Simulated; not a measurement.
Correlation energies from several functionals, in hartree. Species: Sb [Kr] 4d10 5s2 5p3; Tl+ [Hg]; Am [Rn] 5f7 7s2; N3+ [He] 2s2. All-electron calculation, non-relativistic Kohn-Sham, exchange-only B88, spin-polarised, spherical densities, point nucleus. Program: a radial shooting solver on a logarithmic mesh with Libxc functionals. Every spin shell is full or empty, so the densities are truly spherical. Functionals are evaluated on that one density, not self-consistently.

functional,Sb,Tl+,Am,N3+
PW92,-4.8313,-8.3924,-10.014,-0.29209
VWN5,-4.8528,-8.4265,-10.053,-0.29338
Wigner,-2.6476,-4.3369,-5.0408,-0.20354
LYP,-2.5527,-4.3716,-5.1554,-0.11999
P86,-3.0629,-5.5520,-6.6996,-0.11432
PW91,-2.9167,-5.3008,-6.3929,-0.11314
AM05,-4.5032,-7.9101,-9.4680,-0.25623
TPSS,-2.7000,-4.9400,-5.9669,-0.10047
revTPSS,-2.7335,-4.9817,-6.0152,-0.10525

Timing: 4 timed runs behind this needed 0.12 to 0.49 s of wall time each, on one thread (processor not recorded).
